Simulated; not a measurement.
`O[Si]1([SeH])CN1` + H₂ → H₂Se + `O[SiH]1CN1`  (hydrogenolysis of the Se–Si bond)

Gas-phase electronic energies from the program, PBE0-D4/def2-TZVP geometries. CBS: MP2 limit from def2 TZ/QZ plus the TZ coupled-cluster correction, frozen cores. This one scheme is used for every species. DFT in def2-TZVPP. B3LYP here is the variant with VWN-RPA as its local correlation; programs differ in this. For Se outer-core shells are correlated without core-valence functions, which leaves a few kJ/mol of doubt a bond. Scalar relativity is left out up to krypton. Each species was taken in one conformer, which may not be the lowest.

`O[Si]1([SeH])CN1`:

Z-matrix (Å, degrees):
```
Si
Se 1 2.260
C 1 1.813 2 129.4
O 1 1.636 2 107.5 3 -151.9
N 1 1.682 2 117.0 3 60.8
H 2 1.467 1 91.0 3 -50.0
H 3 1.091 1 116.8 2 -158.5
H 3 1.088 1 126.1 2 -4.1
H 4 0.959 1 117.2 2 -38.4
H 5 1.006 1 137.6 2 127.9
```

H₂:

```xyz
2

H    -0.071   -0.314   -0.189
H     0.071    0.314    0.189
```

H₂Se:

```xyz
3

Se    0.400    0.171   -0.528
H    -1.031   -0.112   -0.374
H     0.630   -0.060    0.902
```

`O[SiH]1CN1`:

Z-matrix (Å, degrees):
```
Si
C 1 1.823
N 1 1.692 2 50.7
O 1 1.632 2 127.8 3 100.0
H 1 1.473 2 121.0 3 -109.4
H 2 1.088 1 125.1 3 -99.7
H 2 1.091 1 118.3 3 106.0
H 3 1.007 1 134.2 2 -110.9
H 4 0.960 1 116.6 2 -33.7
```

```json
{"level": "PBE-D4", "ΔE (kcal/mol)": "10.9", "difference from CCSD(T)/CBS": "1.0"}
{"level": "r2SCAN-D4", "ΔE (kcal/mol)": "10.7", "difference from CCSD(T)/CBS": "0.8"}
{"level": "PBE0-D4", "ΔE (kcal/mol)": "10.2", "difference from CCSD(T)/CBS": "0.3"}
{"level": "B3LYP-D4", "ΔE (kcal/mol)": "9.4", "difference from CCSD(T)/CBS": "-0.5"}
{"level": "ωB97X-V", "ΔE (kcal/mol)": "8.6", "difference from CCSD(T)/CBS": "-1.3"}
{"level": "ωB97M-V", "ΔE (kcal/mol)": "9.1", "difference from CCSD(T)/CBS": "-0.8"}
{"level": "B2PLYP", "ΔE (kcal/mol)": "8.0", "difference from CCSD(T)/CBS": "-1.9"}
{"level": "PBE", "ΔE (kcal/mol)": "9.0", "difference from CCSD(T)/CBS": "-0.9"}
{"level": "r2SCAN", "ΔE (kcal/mol)": "10.3", "difference from CCSD(T)/CBS": "0.4"}
{"level": "PBE0", "ΔE (kcal/mol)": "8.5", "difference from CCSD(T)/CBS": "-1.4"}
{"level": "B3LYP", "ΔE (kcal/mol)": "6.3", "difference from CCSD(T)/CBS": "-3.6"}
{"level": "HF/def2-TZVPP", "ΔE (kcal/mol)": "3.3", "difference from CCSD(T)/CBS": "-6.6"}
{"level": "MP2/def2-TZVPP", "ΔE (kcal/mol)": "11.4", "difference from CCSD(T)/CBS": "1.5"}
{"level": "SCS-MP2/def2-TZVPP", "ΔE (kcal/mol)": "9.2", "difference from CCSD(T)/CBS": "-0.7"}
{"level": "CCSD/def2-TZVPP", "ΔE (kcal/mol)": "7.5", "difference from CCSD(T)/CBS": "-2.4"}
{"level": "CCSD(T)/def2-TZVPP", "ΔE (kcal/mol)": "8.8", "difference from CCSD(T)/CBS": "-1.1"}
{"level": "HF/def2-QZVPP", "ΔE (kcal/mol)": "3.1", "difference from CCSD(T)/CBS": "-6.8"}
{"level": "MP2/def2-QZVPP", "ΔE (kcal/mol)": "11.9", "difference from CCSD(T)/CBS": "2.0"}
{"level": "SCS-MP2/def2-QZVPP", "ΔE (kcal/mol)": "9.7", "difference from CCSD(T)/CBS": "-0.2"}
{"level": "HF/CBS(def2)", "ΔE (kcal/mol)": "3.1", "difference from CCSD(T)/CBS": "-6.8"}
{"level": "MP2/CBS(def2)", "ΔE (kcal/mol)": "12.5", "difference from CCSD(T)/CBS": "2.6"}
{"level": "CCSD/CBS(def2)", "ΔE (kcal/mol)": "8.6", "difference from CCSD(T)/CBS": "-1.3"}
{"level": "CCSD(T)/CBS", "ΔE (kcal/mol)": "9.9", "difference from CCSD(T)/CBS": "0"}
```

Largest T1 diagnostic among the species: 0.012.

In def2-TZVPP, CCSD(T) changes the Hartree–Fock value by +5.5 kcal/mol (the triples alone add +1.4 kcal/mol) and MP2 changes it by +8.0 kcal/mol. The D4 term adds +3.1 kcal/mol with B3LYP and +1.7 kcal/mol with PBE0; it sums over pairs of atoms, weighted by their polarisabilities, and B3LYP, whose exchange is more repulsive, gets the larger term.

CCSD(T)/CBS has its own doubt, a few kJ/mol and more with outer-core shells, so smaller differences from it don't rank the levels.

Wall times of runs on species here (2 to 10 atoms): PBE0-D4/def2-TZVPP single point (4 runs), 0.05 to 4.2 s each on 2 to 4 threads; B97M-V/def2-TZVPP single point (3 runs), 0.15 to 8 s each on 2 threads; r2SCAN-D4/def2-TZVPP single point (4 runs), 0.2 to 6.5 s each on 2 to 4 threads; PBE0-D4/def2-TZVP vibrational analysis (3 runs), 0.15 to 97 s each on 2 threads; PBE0-D4/def2-TZVP relaxation (4 runs), 0.15 to 78 s each on 2 to 4 threads; CCSD(T)/def2-TZVPP single point (4 runs), 0.1 s to 4.5 min each on 2 to 4 threads. They ran on various AMD EPYC and Arm Neoverse processors (where recorded). Some hosts were shared, and the program was a development build.
